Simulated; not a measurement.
Fm26+, 74 electrons, occupied as [Xe] 4f14 5d6 (the NIST ground configuration).

Method: scalar-relativistic Kohn-Sham, SCAN, spin-polarised, spherical densities, finite nucleus; open shells are filled with parallel spins first (spin-orbit coupling, left out, can overturn this in heavy ions); meta-GGA in the generalised Kohn-Sham scheme; Fermi nuclear charge, rms radius 5.89 fm (estimated from 0.836 A^(1/3) + 0.57 fm); computed with a radial shooting solver on a logarithmic mesh with Libxc functionals.

Energy parts (eV):
| part | energy |
|---|---|
| total | -937111.90 |
| kinetic | 1146615.05 |
| electron-nucleus | -2361161.84 |
| Hartree | 291692.32 |
| exchange-correlation | -14257.42 |

Orbitals (lengths in bohr, moments of r in powers of bohr; r(90%) holds 90 % of the orbital's charge):
orbital  occ.  eigenvalue (eV)  r(90%)
1s up       1        -143395.3  0.0224
1s down     1        -143395.3  0.0224
2s up       1        -28306.63  0.0789
2s down     1        -28305.65  0.0789
2p up       3        -22884.26  0.0789
2p down     3        -22883.21  0.0789
3s up       1        -7856.710   0.191
3s down     1        -7856.206   0.191
3p up       3        -6374.587   0.204
3p down     3        -6373.948   0.204
3d up       5        -5248.863   0.193
3d down     5        -5247.814   0.193
4s up       1        -2591.127   0.397
4s down     1        -2589.416   0.397
4p up       3        -2104.740   0.436
4p down     3        -2103.274   0.436
4d up       5        -1672.227   0.460
4d down     5        -1670.438   0.459
4f up       7        -1238.657   0.459
4f down     7        -1236.754   0.458
5s up       1        -1078.166   0.768
5s down     1        -1070.055   0.766
5p up       3        -911.4329   0.849
5p down     3        -902.6147   0.849
5d up       5        -747.0162   0.934
5d down     1        -738.2661   0.936

The highest occupied level is 5d down at -738.27 eV. Spin moment in Bohr magnetons: 4. The electron density at the nucleus is 1.367e+07 e/bohr^3 (large components only). For comparison, the ionisation energy in NIST's Atomic Spectra Database is 749 eV (theoretical). In exact Kohn-Sham theory the highest level is minus the ionisation energy, but local and semilocal functionals leave it too shallow, through self-interaction and a potential that decays too fast; potentials with the right tail come closer. The density falls to 0.001 e/bohr^3 at r = 1.54 bohr. The spin density at the nucleus is -119.2 e/bohr^3 (1s -9.7, 2s -14.4, 3s 2.6, 4s 88.6, 5s -186.3).

Cost: the run behind this needed 0.28 s of wall time on one thread (processor not recorded).
